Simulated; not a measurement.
Two isomers of C2H8O2Si: A = `C[Si](C)(O)O`, B = `C[SiH2]C(O)O`.

Isolated molecules relaxed with PBE0-D4/def2-TZVP; ΔE leaves out vibrations. CCSD(T)/CBS adds triple-zeta CCSD(T) − MP2 to the extrapolated MP2 energy (def2 sets, frozen cores). DFT in def2-TZVPP. B3LYP here is the variant with VWN-RPA as its local correlation; programs differ in this. Each species was taken in one conformer, which may not be the lowest.

A:

Z-matrix (Å, degrees):
```
C
Si 1 1.866
H 1 1.094 2 111.6
H 1 1.094 2 111.4 3 120.8
H 1 1.093 2 110.5 3 -119.6
C 2 1.853 1 111.8 3 60.7
O 2 1.654 1 109.0 3 -63.3
O 2 1.644 1 111.9 3 179.0
H 6 1.093 2 110.9 1 63.6
H 6 1.092 2 110.3 1 -176.7
H 6 1.093 2 111.2 1 -56.7
H 7 0.957 2 117.4 1 24.2
H 8 0.958 2 116.7 1 78.0
```

B:

Z-matrix (Å, degrees):
```
C
Si 1 1.867
H 1 1.093 2 110.9
H 1 1.092 2 111.1 3 120.1
H 1 1.092 2 110.3 3 -119.8
C 2 1.910 1 109.3 3 65.3
H 2 1.487 1 111.2 3 -57.0
H 2 1.492 1 110.5 3 -178.5
O 6 1.413 2 111.4 1 63.2
O 6 1.403 2 108.3 1 -173.4
H 6 1.099 2 110.7 1 -51.7
H 9 0.963 6 107.7 2 58.1
H 10 0.964 6 108.2 2 176.7
```

(1) Which is lower in electronic energy at CCSD(T)/CBS, and by how much? (An estimate is asked.)

(2) Give E(B) − E(A) in kcal/mol with CCSD(T)/def2-TZVPP, B3LYP-D4, B3LYP, PBE-D4, B2PLYP, ωB97M-V, MP2/def2-TZVPP. (Best estimate.)

Largest T1 diagnostic: 0.011.

Results:

(1) The program gave: A, by 91.6 kcal/mol.

(2) The program gave: CCSD(T)/def2-TZVPP 90.0, B3LYP-D4 88.6, B3LYP 88.1, PBE-D4 83.7, B2PLYP 90.6, ωB97M-V 89.9, MP2/def2-TZVPP 93.9. None reverses the order clearly.

From PBE to PBE0 (25 % exact exchange), in def2-TZVPP and without D4, E(B) − E(A) moves by +3.4 kcal/mol.

Wall times of runs on species here (13 atoms): PBE-D4/def2-TZVPP single point (2 runs), 1.9 to 2.6 s each; PBE0-D4/def2-TZVPP single point (2 runs), 2.5 to 3.1 s each; B97M-V/def2-TZVPP single point, 9.5 s; wB97M-V/def2-TZVPP single point (2 runs), 8 to 12 s each; CCSD(T)/def2-TZVPP single point (2 runs), 2 to 3.9 min each; PBE0-D4/def2-TZVP vibrational analysis, 3 min. They ran on 4 threads of Arm Neoverse V2 or Intel Xeon Platinum 8488C. The hosts were shared, and the program was a development build.
